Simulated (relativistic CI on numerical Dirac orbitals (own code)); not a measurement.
**Electric-dipole transitions in Mt LXIII**

Calculated at this level of theory: Dirac-Coulomb-Breit CI, KLI orbitals optimised for each configuration, a model potential for QED, unscaled Slater integrals (own radial code, finite nucleus).

Configurations in the expansion (outside the closed core [Ar] 3d10): 4s²4p⁶4d¹⁰4f, 4s²4p⁶4d⁹4f², 4s²4p⁵4d¹⁰4f², 4s²4p⁶4d¹⁰5s, 4s²4p⁴4d¹⁰4f³, 4s²4p⁶4d¹⁰5p, 4s4p⁶4d¹⁰4f², 4s²4p⁶4d⁹4f5s, 4s²4p⁶4d⁸4f²5s, 4s²4p⁶4d¹⁰5d, 4s²4p⁶4d⁹5s², 4s²4p⁶4d⁹4f5p, 4s²4p⁶4d¹⁰5f, 4p⁶4d¹⁰4f³, 4s²4p⁶4d⁹5s5p, 4s²4p⁶4d¹⁰5g. Levels of other configurations are missing.

```tsv
λ vac (Å)	Lower	Upper	A (s⁻¹)	E lower (Ry)	E upper (Ry)
21.847	4s²4p⁶4d¹⁰4f ²F°5/2 [1]	4s²4p⁶4d⁹4f² ²F5/2 [90]	1.58e+13	0.0000	41.7112
21.960	4s²4p⁶4d¹⁰4f ²F°7/2 [2]	4s²4p⁶4d⁹4f² ²D5/2 [106]	1.37e+13	2.9618	44.4591
21.981	4s²4p⁶4d¹⁰4f ²F°5/2 [1]	4s²4p⁶4d⁹4f² ²D3/2 [87]	1.32e+13	0.0000	41.4579
22.066	4s²4p⁶4d¹⁰4f ²F°7/2 [2]	4s²4p⁶4d⁹4f² ²F7/2 [105]	1.48e+13	2.9618	44.2595
22.347	4s²4p⁶4d¹⁰4f ²F°7/2 [2]	4s²4p⁶4d⁹4f² ²G9/2 [101]	9.36e+12	2.9618	43.7393
22.856	4s²4p⁶4d¹⁰4f ²F°5/2 [1]	4s²4p⁶4d⁹4f² ⁴H7/2 [73]	2.17e+12	0.0000	39.8692
23.007	4s²4p⁶4d¹⁰4f ²F°5/2 [1]	4s²4p⁶4d⁹4f² ²G7/2 [71]	4.65e+12	0.0000	39.6089
25.734	4s²4p⁶4d⁹4f² ²L17/2 [23]	4s²4p⁵4d¹⁰4f² ²K°15/2 [129]	3.40e+12	30.8529	66.2640
25.741	4s²4p⁶4d⁹4f² ⁴H9/2 [7]	4s²4p⁵4d¹⁰4f² ⁴H°9/2 [115]	1.14e+12	27.8501	63.2515
25.752	4s²4p⁶4d⁹4f² ²K15/2 [36]	4s²4p⁵4d¹⁰4f² ²I°13/2 [140]	2.38e+12	31.9116	67.2978
25.777	4s²4p⁶4d⁹4f² ⁴I13/2 [25]	4s²4p⁵4d¹⁰4f² ⁴H°11/2 [128]	2.57e+12	30.9009	66.2532
25.783	4s²4p⁶4d⁹4f² ²K13/2 [6]	4s²4p⁵4d¹⁰4f² ²I°11/2 [113]	3.50e+12	27.6483	62.9923
25.788	4s²4p⁶4d⁹4f² ⁴G7/2 [5]	4s²4p⁵4d¹⁰4f² ⁴G°7/2 [112]	1.46e+12	27.5103	62.8469
25.794	4s²4p⁶4d⁹4f² ⁴K17/2 [45]	4s²4p⁵4d¹⁰4f² ⁴I°15/2 [144]	3.38e+12	33.2401	68.5687
25.800	4s²4p⁶4d⁹4f² ⁴K15/2 [16]	4s²4p⁵4d¹⁰4f² ⁴I°13/2 [123]	3.42e+12	30.2975	65.6183
25.858	4s²4p⁶4d⁹4f² ⁴I11/2 [9]	4s²4p⁵4d¹⁰4f² ⁴H°9/2 [115]	2.55e+12	28.0106	63.2515
25.865	4s²4p⁶4d⁹4f² ⁴H13/2 [21]	4s²4p⁵4d¹⁰4f² ⁴G°11/2 [125]	3.15e+12	30.6441	65.8761
25.884	4s²4p⁶4d⁹4f² ⁴F5/2 [3]	4s²4p⁵4d¹⁰4f² ⁴G°5/2 [111]	1.48e+12	27.1746	62.3807
25.915	4s²4p⁶4d⁹4f² ⁴F3/2 [4]	4s²4p⁵4d¹⁰4f² ⁴G°5/2 [111]	1.66e+12	27.2168	62.3807
25.945	4s²4p⁶4d⁹4f² ²D5/2 [14]	4s²4p⁵4d¹⁰4f² ²P°3/2 [120]	4.06e+12	29.7354	64.8588
25.949	4s²4p⁶4d⁹4f² ²H9/2 [13]	4s²4p⁵4d¹⁰4f² ²G°7/2 [118]	3.18e+12	28.6560	63.7737
26.005	4s²4p⁶4d⁹4f² ⁴G7/2 [11]	4s²4p⁵4d¹⁰4f² ⁴F°5/2 [116]	2.22e+12	28.3573	63.3990
26.037	4s²4p⁶4d⁹4f² ⁴H11/2 [19]	4s²4p⁵4d¹⁰4f² ⁴G°9/2 [122]	2.12e+12	30.5266	65.5254
26.039	4s²4p⁶4d⁹4f² ⁴H9/2 [7]	4s²4p⁵4d¹⁰4f² ⁴G°7/2 [112]	1.90e+12	27.8501	62.8469
27.301	4s²4p⁶4d¹⁰4f ²F°5/2 [1]	4s²4p⁶4d⁹4f² ²G7/2 [47]	2.51e+12	0.0000	33.3788
27.335	4s²4p⁶4d¹⁰4f ²F°5/2 [1]	4s²4p⁶4d⁹4f² ²D3/2 [46]	2.02e+12	0.0000	33.3366
27.369	4s²4p⁶4d¹⁰4f ²F°7/2 [2]	4s²4p⁶4d⁹4f² ²D5/2 [64]	9.91e+11	2.9618	36.2576
27.681	4s²4p⁶4d¹⁰4f ²F°7/2 [2]	4s²4p⁶4d⁹4f² ⁴F7/2 [62]	1.84e+12	2.9618	35.8817
27.917	4s²4p⁶4d¹⁰4f ²F°5/2 [1]	4s²4p⁶4d⁹4f² ⁴G5/2 [44]	1.47e+12	0.0000	32.6425
28.043	4s²4p⁶4d¹⁰4f ²F°7/2 [2]	4s²4p⁶4d⁹4f² ²H9/2 [61]	1.12e+12	2.9618	35.4577
```

Terms are leading LS components. Brackets give the number of a level in order of energy, since labels repeat. The list gives strong lines, with weight on those to low levels, without lines whose two gauges differ by over a factor of 2.5, among the lowest 200 of 1911 levels, so that lines to higher ones, which can be the strongest, are missing. Levels whose partners in the same complex of configurations lie outside the list can be far off, and so can their lines. Rates are taken at the computed energies, electric ones in the length gauge.

At this charge energies of transitions that change n are usually good to better than 1 %, and those within a shell (Δn = 0) to a few per cent.

LS names give the leading component of a level, which can be under half, so a name can repeat, a term be missing and a line seem to break the LS rules.

Time and hardware: the calculation behind this needed 1.9 s of wall time on one thread (processor not recorded).
